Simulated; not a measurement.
Reaction (ligand exchange at a B–N bond): `BN(C)B(C)F` + acetic acid → `CB(F)OC(C)=O` + `BNC`

Calculated with an electronic-structure code (gas phase, PBE0-D4/def2-TZVP geometries, no zero-point term in ΔE). CCSD(T)/CBS adds triple-zeta CCSD(T) − MP2 to the extrapolated MP2 energy (def2 sets, frozen cores). DFT in def2-TZVPP. B3LYP here is the variant with VWN-RPA as its local correlation; programs differ in this. One conformer a species, not always the lowest.

`BN(C)B(C)F`:

Z-matrix (Å, degrees):
```
C
N 1 1.465
H 1 1.089 2 109.4
H 1 1.091 2 111.0 3 -120.2
H 1 1.092 2 111.0 3 120.2
B 2 1.439 1 116.8 3 -180.0
B 2 1.408 1 119.9 3 0.1
C 6 1.560 2 127.9 1 -180.0
F 6 1.342 2 115.2 1 -0.1
H 7 1.192 2 120.2 1 -180.0
H 7 1.198 2 119.0 1 0.0
H 8 1.087 6 115.1 2 -1.2
H 8 1.095 6 109.2 2 -123.8
H 8 1.095 6 109.1 2 121.1
```

`CC(=O)O`:

Z-matrix (Å, degrees):
```
C
C 1 1.495
H 1 1.092 2 109.8
H 1 1.092 2 109.8 3 117.7
H 1 1.087 2 109.6 3 -121.2
O 2 1.200 1 126.0 3 121.1
O 2 1.346 1 111.6 3 -58.9
H 7 0.968 2 106.4 1 180.0
```

`CB(F)OC(C)=O`:

Z-matrix (Å, degrees):
```
C
B 1 1.553
H 1 1.091 2 112.9
H 1 1.095 2 108.8 3 -117.0
H 1 1.091 2 111.2 3 124.2
F 2 1.327 1 120.6 3 -145.8
O 2 1.380 1 126.9 3 32.5
C 7 1.361 2 125.2 1 13.8
C 8 1.494 7 111.0 2 -160.5
O 8 1.195 7 123.2 2 21.1
H 9 1.092 8 109.5 7 -56.9
H 9 1.092 8 109.6 7 60.2
H 9 1.087 8 110.0 7 -178.3
```

`BNC`:

Cartesian coordinates in Å:
```
B -0.197 1.286 0.538
N -0.126 0.291 -0.419
C 0.207 -1.098 -0.204
H 0.034 1.009 1.681
H -0.489 2.396 0.196
H -0.320 0.520 -1.381
H 0.399 -1.256 0.857
H -0.611 -1.759 -0.507
H 1.102 -1.388 -0.762
```

| level | ΔE (kJ/mol) | difference from CCSD(T)/CBS |
| --- | --- | --- |
| PBE-D4 | -21.3 | -0.7 |
| r2SCAN-D4 | -23.7 | -3.1 |
| PBE0-D4 | -20.9 | -0.3 |
| B3LYP-D4 | -25.3 | -4.7 |
| ωB97X-V | -22.5 | -1.9 |
| ωB97M-V | -22.4 | -1.8 |
| B2PLYP | -24.8 | -4.2 |
| PBE | -22.8 | -2.2 |
| r2SCAN | -24.0 | -3.4 |
| PBE0 | -22.2 | -1.6 |
| B3LYP | -27.8 | -7.2 |
| HF/def2-TZVPP | -30.1 | -9.5 |
| MP2/def2-TZVPP | -18.6 | 2.0 |
| SCS-MP2/def2-TZVPP | -21.1 | -0.5 |
| CCSD/def2-TZVPP | -22.6 | -2.0 |
| CCSD(T)/def2-TZVPP | -21.6 | -1.0 |
| HF/def2-QZVPP | -30.6 | -10.0 |
| MP2/def2-QZVPP | -18.2 | 2.4 |
| SCS-MP2/def2-QZVPP | -20.8 | -0.2 |
| HF/CBS(def2) | -30.6 | -10.0 |
| MP2/CBS(def2) | -17.6 | 3.0 |
| CCSD/CBS(def2) | -21.6 | -1.0 |
| CCSD(T)/CBS | -20.6 | 0 |

Largest T1 diagnostic among the species: 0.015.

In def2-TZVPP, CCSD(T) changes the Hartree–Fock value by +8.5 kJ/mol (the triples alone add +1.0 kJ/mol) and MP2 changes it by +11.5 kJ/mol.

CCSD(T)/CBS has its own doubt, a few kJ/mol and more with outer-core shells, so smaller differences from it don't rank the levels.

Wall times of runs on species here (8 to 14 atoms): PBE-D4/def2-TZVPP single point (4 runs), 0.9 to 3.8 s each on 2 to 4 threads, plus one NVIDIA H100 GPU for one of the runs; r2SCAN-D4/def2-TZVPP single point (4 runs), 1.5 to 6.5 s each on 2 to 4 threads, plus one NVIDIA H100 GPU for one of the runs; MP2/def2-QZVPP single point (4 runs), 3.6 to 57 s each on 2 to 4 threads, plus one NVIDIA H100 GPU for one of the runs; PBE0-D4/def2-TZVP vibrational analysis (3 runs), 28 s to 4.3 min each on 2 to 4 threads. They ran on various AMD EPYC and Arm Neoverse processors (where recorded). Some hosts and some GPUs were shared with other jobs. The program was a development build.
